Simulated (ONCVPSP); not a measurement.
**LDA (Perdew-Wang 92) ONCV dataset for V (Z = 23), scalar-relativistic all-electron reference.**

ONCVPSP 4.0.1 input, shortened (lines: element, Z, core and valence counts, functional; n l f; lmax; l rc ep ncon nbas qcut; lloc lpopt rc5 dvloc0; l nproj debl; icmod fcfact rcfact), LDA (Perdew-Wang 92), scalar-relativistic:

```
  V 23.00    3    4  -001012      upf
    1    0    2.00
    2    0    2.00
    2    1    6.00
    3    0    2.00
    3    1    6.00
    3    2    3.00
    4    0    2.00
    2
    0    1.75    0.00    4    7    9.00
    1    1.15    0.00    3    6   13.10
    2    1.80    0.00    3    8    9.90
    4    5    0.80    0.00
    0    2    3.80
    1    1    3.60
    2    2    2.90
    3    2.50    1.20
```

All-electron outer shells of the reference configuration (LDA (PZ), scalar-relativistic, ld1.x):

| shell | level (eV) | outermost node (bohr) | outermost maximum (bohr) |
| --- | --- | --- | --- |
| 2p | -502.84 | – | 0.21 |
| 3s | -69.83 | 0.38 | 0.82 |
| 3p | -43.95 | 0.35 | 0.84 |
| 3d | -5.38 | – | 0.88 |
| 4s | -4.85 | 1.17 | 2.72 |

Problem. Does the generator finish with these settings?

Solution. Yes, a potential is produced and its reference levels are reproduced.

Problem. Estimate the cutoffs (Ha) at which the residual kinetic energy of the hardest occupied pseudo-wave falls to 1 and 0.1 mHa per electron.

Solution. 47 Ha and 60 Ha.

Problem. What does a ghost test show?

Solution. No bound ghost flagged; GHOST(+) flagged for s at 203.2 eV.

Problem. Which valence shell sets the plane-wave cutoff?

Solution. 3p: 47 Ha for 1 mHa per electron, against 32 Ha for 3d.

Its largest configuration-test error is +42 meV (3s2 3p6 3d2 4s0). 1 of 4 tests not solved or not reliable.

Time and hardware: the ONCVPSP run behind this took 2.2 s on one thread (processor not recorded).
